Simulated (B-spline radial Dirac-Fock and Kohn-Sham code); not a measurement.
# Compton profile of Lr⁵⁹⁺

System: Lr⁵⁹⁺, configuration 1s2 2s2 2p6 3s2 3p6 3d10 4s2 4p6 4d8.

These are calculated numbers from an atomic code on a B-spline grid; the model is the impulse approximation on relativistic Hartree-Fock (Dirac-Fock) wave functions, averaged over the configuration. pz is in atomic units of momentum; subshell profiles are per electron, for a selection of subshells; open shells are spread over both j values by their weights.

| pz | J total | J 2p1/2 | J 3d3/2 | J 4d3/2 | J 4d5/2 |
| --- | --- | --- | --- | --- | --- |
| 0 | 1.487 | 0.0105 | 0.0207 | 0.0429 | 0.0440 |
| 0.75 | 1.482 | 0.0105 | 0.0207 | 0.0429 | 0.0440 |
| 1 | 1.479 | 0.0105 | 0.0207 | 0.0429 | 0.0440 |
| 1.3 | 1.473 | 0.0105 | 0.0207 | 0.0429 | 0.0440 |
| 1.8 | 1.460 | 0.0105 | 0.0207 | 0.0429 | 0.0440 |
| 2.4 | 1.438 | 0.0105 | 0.0207 | 0.0428 | 0.0439 |
| 3.2 | 1.397 | 0.0105 | 0.0207 | 0.0427 | 0.0438 |
| 4.2 | 1.330 | 0.0105 | 0.0206 | 0.0422 | 0.0433 |
| 5.6 | 1.208 | 0.0105 | 0.0206 | 0.0404 | 0.0411 |
| 7.5 | 1.011 | 0.0105 | 0.0205 | 0.0344 | 0.0345 |
| 9.9 | 0.7729 | 0.0104 | 0.0200 | 0.0228 | 0.0220 |
| 13 | 0.5551 | 0.0103 | 0.0186 | 0.00974 | 0.00893 |
| 18 | 0.3634 | 0.00989 | 0.0145 | 0.00282 | 0.00286 |
| 24 | 0.2294 | 0.00900 | 0.00892 | 0.00248 | 0.00260 |

J(0) = 1.487. The 4p3/2 subshell gives the largest part, 16 %.

Mean momentum ⟨p⟩ by subshell (a.u.): 1s1/2 142, 2s1/2 50.0, 2p1/2 64.2, 2p3/2 47.3, 3s1/2 24.5, 3p1/2 29.0, 3p3/2 24.0, 3d3/2 28.7, 3d5/2 27.4, 4s1/2 14.4, 4p1/2 16.2, 4p3/2 14.4, 4d3/2 16.3, 4d5/2 15.8.
